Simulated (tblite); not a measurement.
C5H11AsO.
Structure used (GFN2-xTB), in Å, numbered top down from 1:
```xyz
18
C5H11AsO angstrom
O      2.8597    0.3015   -0.6283
C      1.7598   -0.5481   -0.4162
C      0.7745    0.0248    0.6019
C     -0.4350   -0.8872    0.8295
C     -1.5495   -0.4831   -0.1295
C     -1.7536    1.0158    0.0371
As     0.0624    1.8134    0.0194
H      2.5426    1.1095   -1.0552
H      2.1861   -1.4849   -0.0430
H      1.2447   -0.7610   -1.3666
H      1.3254    0.1556    1.5409
H     -0.1598   -1.9359    0.6959
H     -0.7944   -0.7619    1.8549
H     -1.2434   -0.7054   -1.1559
H     -2.4657   -1.0413    0.0773
H     -2.2219    1.2262    1.0032
H     -2.3917    1.4396   -0.7404
H      0.2511    1.5289   -1.4660
```

All values are computed: GFN2-xTB (tblite) harmonic vibrations without scaling, gas phase. The method is semi-empirical: single wavenumbers can be off by several per cent or more. Modes of hydrogen on arsenic can be 10 to 20 % off. One conformer, not necessarily the lowest.

Harmonic wavenumbers (cm⁻¹): 78.0, 106.5, 181.2, 258.9, 301.3, 330.0, 367.4, 444.6, 502.5, 564.8, 606.3, 687.6, 760.8, 830.1, 859.4, 938.4, 953.2, 974.8, 1020.8, 1026.5, 1078.0, 1104.8, 1116.3, 1137.0, 1141.7, 1201.3, 1243.4, 1250.4, 1278.3, 1312.2, 1319.7, 1333.7, 1348.6, 1453.6, 1474.3, 1486.3, 1494.4, 1790.7, 2843.0, 2903.6, 2929.7, 2942.9, 2947.7, 2954.6, 2959.9, 2966.6, 2972.8, 3469.2.

A = 2380, B = 1625, C = 1082 MHz; mass 162.003 u (most abundant isotopes); point group C1, symmetry number 1.

**Question.** What is the zero-point energy?

**Answer.** ½Σν̃ = 32624 cm⁻¹ = 93.28 kcal/mol.

**Question.** Give the ideal-gas entropy at 400 K and 1 bar in the rigid-rotor, harmonic-oscillator model (classical rotation).

**Answer.** Translation 42.64, rotation 29.61, vibration 28.13: S = 100.4 cal/(mol K).

**Question.** And Cp and H(400 K) − H(0)?

**Answer.** Cp = 42.70 cal/(mol K), of which vibrations give 34.75 (their classical limit is 48 R = 95.4); H(400 K) − H(0) = 9.55 kcal/mol without the zero-point energy, 6.37 from vibrations.

**Question.** How do the functions run with temperature in this model?

**Answer.** 
```
 T (K)  S (cal/(mol K))  Cp (cal/(mol K))  H − H(0) (kcal/mol)  G − H(0) (kcal/mol)  ln q(vib)
    50             56.9              10.6                 0.44                -2.41       0.17
   100             65.6              14.7                 1.08                -5.48       0.77
298.15             89.4              32.7                 5.70               -20.94       4.15
373.15             97.5              40.1                 8.44               -27.94       5.60
   500            110.9              51.3                14.26               -41.16       8.18
   750            134.8              66.8                29.18               -71.95      13.40
  1000            155.5              76.8                47.21              -108.30      18.48
```

q(vib) and H(0) count from the zero-point level.

**Question.** What must be added to the electronic energy to get the Gibbs energy at 400 K and 1 bar?

**Answer.** ZPE + [H(400 K) − H(0)] − T·S = 93.28 + 9.55 − 40.15 = 62.68 kcal/mol.

**Question.** Which modes carry the vibrational entropy at 400 K?

**Answer.** 78.0 cm⁻¹: 4.52; 106.5 cm⁻¹: 3.91; 181.2 cm⁻¹: 2.87; 258.9 cm⁻¹: 2.20; 301.3 cm⁻¹: 1.92; 330.0 cm⁻¹: 1.76 cal/(mol K); the other 42 give 10.95 together.

**Question.** Blend soft modes into free rotors: weight 1/[1 + (100 cm⁻¹/ν̃)⁴] for the oscillator and the rest for a rotor with moment μB/(μ + B), μ = h/(8π²ν), B = 10⁻⁴⁴ kg m². What vibrational entropy results?

**Answer.** 26.93 cal/(mol K) in place of 28.13, which changes −T·S at 400 K by +0.48 kcal/mol.

Hindered rotation and anharmonicity are outside this model. Other conformers, if any are populated, would add a mixing term that is left out. The structure is chiral; the term R ln 2 for an equal mix with its mirror image is left out.

The GFN2-xTB harmonic vibrations run behind this (18 atoms in its input) needed 0.48 s (wall time) on one thread of Arm Neoverse V2. The host was shared with other jobs.
